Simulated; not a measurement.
Steps of a relaxation of CH₇ClGeO₂Si, SMILES `[OH][GeH2][CH2][SiH](O)Cl` with RKS PBE0-D4/def2-TZVP.

```sh
$ dft run in.yaml --threads 2 --pin off --events-out ev --progress --plain --max-ram 32768MiB --backend cuda --devices 0, --max-vram 18GiB
```

```yaml
crystal:
  periodic: [false, false, false]
  atoms:
    - {symbol: O, position_ang: [-1.109060, -0.687210, 1.634080]}
    - {symbol: Ge, position_ang: [-0.277250, 0.838330, 1.307400]}
    - {symbol: C, position_ang: [0.033480, 0.954220, -0.635300]}
    - {symbol: Si, position_ang: [0.892720, -0.635500, -1.236600]}
    - {symbol: O, position_ang: [0.128770, -1.942500, -0.675040]}
    - {symbol: Cl, position_ang: [0.762970, -0.772390, -3.235780]}
    - {symbol: H, position_ang: [-2.046070, -0.717690, 1.449610]}
    - {symbol: H, position_ang: [-1.129430, 1.951390, 1.883940]}
    - {symbol: H, position_ang: [0.962960, 0.647880, 2.130580]}
    - {symbol: H, position_ang: [0.631740, 1.831180, -0.864300]}
    - {symbol: H, position_ang: [-0.924940, 1.085230, -1.139490]}
    - {symbol: H, position_ang: [2.298090, -0.638210, -0.837990]}
    - {symbol: H, position_ang: [-0.223980, -1.914730, 0.218890]}
basis:
  gaussian: {orbitals: def2-TZVP}
hamiltonian: {xc: pbe0, dispersion: d4}
relax: {f_tol: 0.005, max_steps: 150}
```

Positions (Å) and forces (eV/Å) along the path, 12 of 25 steps:

```xyz
13
step=1 energy=-82150.4558 eV
O    -1.109   -0.687    1.634   -0.204   -0.938    0.105
Ge   -0.277    0.838    1.307   -0.025    0.415   -0.655
C     0.033    0.954   -0.635    0.296   -0.698    0.252
Si    0.893   -0.635   -1.237   -0.646    0.884    0.674
O     0.129   -1.942   -0.675   -0.109   -0.544    0.034
Cl    0.763   -0.772   -3.236    0.085    0.021   -0.850
H    -2.046   -0.718    1.450   -0.154    0.101   -0.051
H    -1.129    1.951    1.884   -0.254    0.418    0.043
H     0.963    0.648    2.131    0.653    0.019    0.209
H     0.632    1.831   -0.864    0.225    0.183   -0.011
H    -0.925    1.085   -1.139   -0.109   -0.097   -0.007
H     2.298   -0.638   -0.838    0.415    0.092    0.019
H    -0.224   -1.915    0.219   -0.175    0.143    0.239
13
step=3 energy=-82150.5808 eV
O    -1.107   -0.748    1.628   -0.149   -0.185   -0.062
Ge   -0.277    0.817    1.308    0.071    0.211    0.051
C     0.043    0.918   -0.615    0.010   -0.081    0.012
Si    0.883   -0.631   -1.220    0.010    0.076   -0.098
O     0.128   -1.950   -0.645   -0.077   -0.148    0.181
Cl    0.812   -0.727   -3.274   -0.001    0.016    0.064
H    -2.063   -0.730    1.518    0.155    0.096    0.041
H    -1.162    1.971    1.824    0.013   -0.077   -0.007
H     1.036    0.695    2.104   -0.099    0.011   -0.035
H     0.656    1.797   -0.839   -0.015   -0.005    0.013
H    -0.921    1.040   -1.119    0.028    0.008    0.009
H     2.324   -0.601   -0.865   -0.052   -0.024   -0.003
H    -0.354   -1.851    0.196    0.106    0.103   -0.167
13
step=6 energy=-82150.5997 eV
O    -1.091   -0.780    1.571   -0.095    0.044   -0.003
Ge   -0.293    0.820    1.306    0.004   -0.014   -0.019
C     0.087    0.910   -0.602    0.016    0.011    0.019
Si    0.887   -0.647   -1.238    0.021   -0.104    0.036
O     0.159   -1.966   -0.619    0.055    0.060   -0.026
Cl    0.728   -0.711   -3.285    0.001    0.004   -0.009
H    -2.049   -0.708    1.611    0.090   -0.049    0.021
H    -1.264    1.907    1.793   -0.022    0.026   -0.002
H     0.983    0.771    2.153    0.024   -0.003    0.032
H     0.736    1.766   -0.806   -0.005    0.032   -0.008
H    -0.858    1.072   -1.128   -0.022    0.019   -0.014
H     2.339   -0.639   -0.939   -0.010    0.001   -0.026
H    -0.363   -1.795    0.184   -0.056   -0.026   -0.001
13
step=7 energy=-82150.6026 eV
O    -1.074   -0.789    1.567   -0.107    0.058   -0.012
Ge   -0.298    0.825    1.305   -0.008   -0.016    0.002
C     0.102    0.914   -0.599    0.036   -0.013    0.017
Si    0.887   -0.653   -1.241   -0.017   -0.071    0.000
O     0.154   -1.968   -0.623    0.016    0.093    0.029
Cl    0.714   -0.708   -3.288   -0.005    0.008   -0.010
H    -2.029   -0.729    1.653    0.091   -0.033    0.017
H    -1.300    1.899    1.766    0.003   -0.003    0.001
H     0.962    0.802    2.179    0.001    0.011   -0.001
H     0.762    1.763   -0.797   -0.010    0.007    0.005
H    -0.838    1.093   -1.131   -0.001   -0.005   -0.007
H     2.342   -0.658   -0.962   -0.013   -0.001    0.003
H    -0.385   -1.791    0.171    0.012   -0.036   -0.043
13
step=9 energy=-82150.6057 eV
O    -1.064   -0.795    1.552   -0.189    0.056    0.019
Ge   -0.313    0.832    1.302   -0.002   -0.032   -0.004
C     0.127    0.912   -0.593    0.007    0.004   -0.001
Si    0.890   -0.661   -1.251   -0.017   -0.011   -0.008
O     0.150   -1.972   -0.635   -0.014    0.059    0.040
Cl    0.694   -0.691   -3.299   -0.003    0.007    0.010
H    -2.005   -0.752    1.751    0.190   -0.019   -0.021
H    -1.353    1.886    1.729    0.019   -0.012   -0.001
H     0.930    0.856    2.205   -0.022    0.008   -0.012
H     0.804    1.753   -0.775   -0.009   -0.012    0.003
H    -0.800    1.113   -1.140    0.018   -0.013    0.006
H     2.348   -0.689   -0.993   -0.005    0.000    0.009
H    -0.407   -1.792    0.145    0.027   -0.034   -0.039
13
step=14 energy=-82150.6122 eV
O    -1.117   -0.778    1.469   -0.011    0.016   -0.009
Ge   -0.333    0.837    1.284   -0.001   -0.008   -0.013
C     0.133    0.910   -0.601    0.001   -0.001    0.001
Si    0.900   -0.661   -1.254   -0.003   -0.006    0.012
O     0.153   -1.977   -0.660    0.002    0.003   -0.004
Cl    0.733   -0.667   -3.304    0.002    0.004   -0.004
H    -1.930   -0.771    1.976    0.010   -0.010    0.014
H    -1.363    1.902    1.708   -0.001    0.000    0.000
H     0.896    0.858    2.207    0.002    0.005    0.008
H     0.814    1.749   -0.776    0.002   -0.001   -0.002
H    -0.786    1.110   -1.159   -0.002    0.001    0.000
H     2.353   -0.698   -0.972   -0.004   -0.004    0.001
H    -0.454   -1.814    0.082    0.003    0.001   -0.004
13
step=16 energy=-82150.6159 eV
O    -1.143   -0.765    1.436   -0.087    0.016    0.052
Ge   -0.344    0.844    1.276   -0.003    0.004   -0.006
C     0.134    0.910   -0.605   -0.009   -0.003    0.004
Si    0.899   -0.663   -1.255    0.008   -0.004    0.006
O     0.137   -1.979   -0.681   -0.001   -0.003   -0.007
Cl    0.762   -0.654   -3.308    0.002    0.001    0.003
H    -1.865   -0.796    2.067    0.088   -0.017   -0.049
H    -1.369    1.914    1.696    0.000    0.002   -0.005
H     0.877    0.865    2.212    0.004   -0.002    0.005
H     0.818    1.746   -0.778    0.002    0.001   -0.003
H    -0.782    1.111   -1.167    0.002    0.004    0.000
H     2.348   -0.711   -0.953   -0.006   -0.002    0.000
H    -0.472   -1.820    0.059    0.001    0.002   -0.001
13
step=17 energy=-82150.6173 eV
O    -1.159   -0.758    1.417   -0.325    0.010    0.314
Ge   -0.354    0.849    1.269    0.008   -0.011   -0.010
C     0.135    0.912   -0.609   -0.007   -0.006    0.013
Si    0.898   -0.664   -1.253   -0.006   -0.010   -0.013
O     0.123   -1.978   -0.693   -0.002    0.002   -0.006
Cl    0.780   -0.648   -3.308    0.003    0.000    0.001
H    -1.809   -0.821    2.130    0.314   -0.001   -0.317
H    -1.379    1.923    1.683    0.007    0.004    0.000
H     0.862    0.863    2.213    0.000    0.012    0.006
H     0.825    1.745   -0.777   -0.002    0.000    0.001
H    -0.777    1.119   -1.177    0.005   -0.001    0.000
H     2.344   -0.722   -0.940   -0.003    0.002    0.009
H    -0.488   -1.820    0.046    0.009   -0.001    0.002
13
step=18 energy=-82150.6277 eV
O    -1.237   -0.721    1.365   -0.048    0.022    0.071
Ge   -0.373    0.859    1.258    0.004   -0.001   -0.001
C     0.125    0.914   -0.617    0.010    0.020   -0.007
Si    0.896   -0.665   -1.247   -0.031    0.026   -0.060
O     0.100   -1.973   -0.707   -0.001   -0.019    0.025
Cl    0.822   -0.654   -3.304    0.010    0.006    0.024
H    -1.674   -0.892    2.202    0.057    0.000   -0.067
H    -1.354    1.972    1.677    0.007   -0.016   -0.004
H     0.836    0.824    2.213   -0.017   -0.004   -0.011
H     0.812    1.749   -0.786   -0.005   -0.019    0.010
H    -0.783    1.117   -1.192   -0.006   -0.007    0.006
H     2.332   -0.722   -0.900    0.033   -0.006    0.013
H    -0.502   -1.808    0.038   -0.014   -0.002    0.002
13
step=19 energy=-82150.6302 eV
O    -1.300   -0.689    1.337   -0.059   -0.089    0.007
Ge   -0.385    0.859    1.247    0.053    0.064    0.077
C     0.122    0.917   -0.621    0.000   -0.007   -0.064
Si    0.902   -0.661   -1.242   -0.052    0.001    0.007
O     0.119   -1.967   -0.673    0.005   -0.008   -0.001
Cl    0.822   -0.669   -3.298    0.008    0.001    0.018
H    -1.602   -0.931    2.214    0.012    0.008   -0.019
H    -1.331    1.996    1.677    0.005    0.009   -0.006
H     0.817    0.769    2.208   -0.003    0.006    0.000
H     0.807    1.752   -0.792   -0.008    0.011    0.014
H    -0.788    1.115   -1.196    0.005    0.001   -0.019
H     2.340   -0.707   -0.896    0.019   -0.009   -0.004
H    -0.521   -1.786    0.036    0.015    0.012   -0.007
13
step=22 energy=-82150.6309 eV
O    -1.316   -0.686    1.329   -0.006   -0.004    0.012
Ge   -0.387    0.859    1.248    0.005   -0.003    0.007
C     0.120    0.918   -0.624    0.001    0.000   -0.010
Si    0.903   -0.659   -1.241   -0.004   -0.006    0.003
O     0.129   -1.966   -0.661    0.000    0.003    0.000
Cl    0.816   -0.675   -3.296    0.000    0.002    0.003
H    -1.596   -0.940    2.211    0.004    0.001   -0.014
H    -1.322    2.004    1.678    0.003    0.000    0.000
H     0.813    0.755    2.209   -0.001    0.003    0.000
H     0.803    1.756   -0.790   -0.002    0.003    0.002
H    -0.788    1.116   -1.201    0.001    0.000   -0.002
H     2.343   -0.705   -0.902    0.002    0.002    0.000
H    -0.518   -1.778    0.041   -0.001   -0.001    0.000
13
step=25 energy=-82150.6309 eV
O    -1.320   -0.684    1.328    0.001    0.000   -0.001
Ge   -0.386    0.859    1.248   -0.001   -0.001    0.002
C     0.119    0.918   -0.624   -0.001    0.004   -0.005
Si    0.904   -0.659   -1.240    0.000    0.002    0.000
O     0.129   -1.965   -0.659    0.001   -0.001    0.000
Cl    0.818   -0.676   -3.295    0.000    0.000   -0.001
H    -1.595   -0.942    2.209    0.000    0.000    0.000
H    -1.318    2.006    1.680    0.000    0.001    0.000
H     0.814    0.752    2.208    0.000    0.000    0.000
H     0.800    1.758   -0.792    0.000   -0.003    0.002
H    -0.790    1.113   -1.202    0.001   -0.001    0.002
H     2.344   -0.703   -0.901    0.000    0.000    0.001
H    -0.520   -1.777    0.040    0.000    0.000    0.002
```

Hardware: 2 threads of an AMD EPYC 7R13 on a shared host and a share of an NVIDIA H100 80 GB. Wall time 74 s, peak host memory 0.96 GiB.
